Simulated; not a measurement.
Neutral thorium inside a hard spherical wall (all orbitals vanish at R), configuration held at [Rn] 6d2 7s2 and not refilled when levels cross. Method: scalar-relativistic Kohn-Sham, r2SCAN, spin-unpolarised, spherical densities, finite nucleus; meta-GGA in the generalised Kohn-Sham scheme; Fermi nuclear charge, rms radius 5.7848 fm; computed with a radial shooting solver on a logarithmic mesh with Libxc functionals. Eigenvalues in eV, with the zero of energy where the potential of the charges vanishes at infinity; a dash marks a level that is unbound or too diffuse for the functional's potential to be trusted. A positive occupied level is held by the wall or, in an anion where self-interaction has pushed it up, behind a barrier. The pressure on the wall is -dE/dV.

R (bohr)  E (hartree)  kinetic (hartree)    e(6s)    e(6p)   e(7s)   e(6d)  e(7p, empty)  e(7d, empty)  pressure (GPa)
free      -26436.6049          30783.533  -46.944  -24.110  -4.522  -3.024        -1.069             -               0
20        -26436.6049          30783.533  -46.944  -24.110  -4.522  -3.024        -1.068         0.958        < 0.0001
15        -26436.6049          30783.534  -46.943  -24.109  -4.521  -3.023        -1.056         1.646        0.000121
12        -26436.6046          30783.537  -46.919  -24.086  -4.505  -3.004        -0.984         2.616         0.00488
7         -26436.5503          30783.889  -45.461  -22.702  -3.191  -1.791         1.614         9.974            2.70
5         -26436.1559          30785.701  -41.369  -18.974   2.679   2.262        11.243        27.042            47.5
4         -26435.1160          30790.123  -35.808  -13.786  14.677   9.234        28.668        52.437             287
3.5       -26433.6496          30796.108  -30.474   -8.306  29.092  17.124        47.844        77.843             823
2         -26396.4207          30922.508   43.795   84.636  261.58  145.50        318.08        389.95           50800
1.5       -26303.3386          31202.439   208.45   283.79  667.24  381.63        760.36        859.87          372000

Timing: 10 timed runs behind this took 0.14 to 0.15 s of wall time each (median 0.15 s), on one thread (processor not recorded).
